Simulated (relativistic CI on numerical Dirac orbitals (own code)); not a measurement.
Radial Dirac CI calculation of As¹²⁺.

Command:

```sh
python run_levels.py task.json out
```

Input:

```
atom As  Z=33  charge=12  electrons=21
nucleus A=75  rms_radius_fm=4.0968
hamiltonian dirac-coulomb  breit=on  qed=on  c_scale=1
orbitals kli  potential=per-configuration
slater_scale 1
correlation none
mixing on
grid step=0.008 r_max=7.9
scf mixing=0.4 start=green max_iterations=150 tolerance=2e-08 node_fill=0.05
configurations
  [Ar] 3d3
  [Ne] 3s2 3p5 3d4
  [Ne] 3s 3p6 3d4
end
```

Output:

```
SCF 1: [Ar] 3d3
 iter      energy (Ha)   residual   last orbital (Ha)
    1     -2168.597703   3.38e+00    -24.23641
    2     -2189.373356   1.76e+00    -18.52582
    3     -2196.753337   1.01e-01    -13.61822
    4     -2196.787977   5.94e-02    -13.88031
    5     -2196.794737   4.11e-03    -13.71389
    6     -2196.794759   7.84e-04    -13.70140
    7     -2196.794754   2.10e-05    -13.69833
    8     -2196.794754   1.04e-05    -13.69822
    9     -2196.794754   5.64e-07    -13.69826
   10     -2196.794754   1.42e-08    -13.69826
SCF 2: [Ne] 3s2 3p5 3d4
 iter      energy (Ha)   residual   last orbital (Ha)
    1     -2164.091892   3.41e+00    -24.23641
    2     -2185.676290   1.77e+00    -18.44390
    3     -2193.224992   1.08e-01    -13.51767
    4     -2193.267140   6.46e-02    -13.80236
    5     -2193.275091   5.33e-03    -13.62571
    6     -2193.275136   8.38e-04    -13.60964
    7     -2193.275129   8.96e-05    -13.60598
    8     -2193.275130   3.95e-06    -13.60630
    9     -2193.275131   2.70e-07    -13.60631
   10     -2193.275131   2.62e-09    -13.60631
SCF 3: [Ne] 3s 3p6 3d4
 iter      energy (Ha)   residual   last orbital (Ha)
    1     -2161.000531   3.43e+00    -24.23641
    2     -2183.099523   1.78e+00    -18.43390
    3     -2190.744358   1.08e-01    -13.54087
    4     -2190.791778   6.02e-02    -13.81678
    5     -2190.798185   4.27e-03    -13.64395
    6     -2190.798188   1.11e-03    -13.63214
    7     -2190.798173   2.10e-05    -13.62771
    8     -2190.798174   6.44e-07    -13.62779
    9     -2190.798174   9.28e-07    -13.62779
   10     -2190.798174   1.17e-09    -13.62779
orbital energies (Ha): 2s -68.6685  2p1/2 -62.8774  2p3/2 -61.5318  3s -19.2346  3p1/2 -17.2529  3p3/2 -17.0206  3d3/2 -13.7408  3d5/2 -13.6983
configuration averages (Ha): Dirac-Coulomb, Breit, QED
  3s2 3p6 3d3                  -2196.794754    1.050164    0.711269
  3s2 3p5 3d4                  -2193.275131    1.042289    0.711106
  3s 3p6 3d4                   -2190.798174    1.044000    0.704863
levels: no., configuration, term, J, E (cm-1), weight
   1 3s2 3p6 3d3            4F   3/2              0.0  0.98
   2 3s2 3p6 3d3            4F   5/2           3135.0  0.99
   3 3s2 3p6 3d3            4F   7/2           6955.2  0.99
   4 3s2 3p6 3d3            4F   9/2          11145.6  0.98
   5 3s2 3p6 3d3            4P   1/2          38616.6  0.94
   6 3s2 3p6 3d3            4P   3/2          38670.0  0.85
   7 3s2 3p6 3d3            2G   7/2          42577.4  0.99
   8 3s2 3p6 3d3            4P   5/2          43691.3  0.98
   9 3s2 3p6 3d3            2G   9/2          45232.2  0.81
  10 3s2 3p6 3d3            2D   3/2          54031.4  0.55
  11 3s2 3p6 3d3            2P   1/2          56540.3  0.94
  12 3s2 3p6 3d3            2H   9/2          59443.8  0.83
  13 3s2 3p6 3d3            2H   11/2         60410.2  1.00
  14 3s2 3p6 3d3            2D   5/2          62938.9  0.98
lowest total energy -2195.291093 Ha
end: converged
```

Against the reference input this run has: grid step 0.008. The reference run ends at -2195.291049 Ha with Breit and QED terms.

Run time about 0.17 s of CPU on one thread of Neoverse-V2 (shared host).
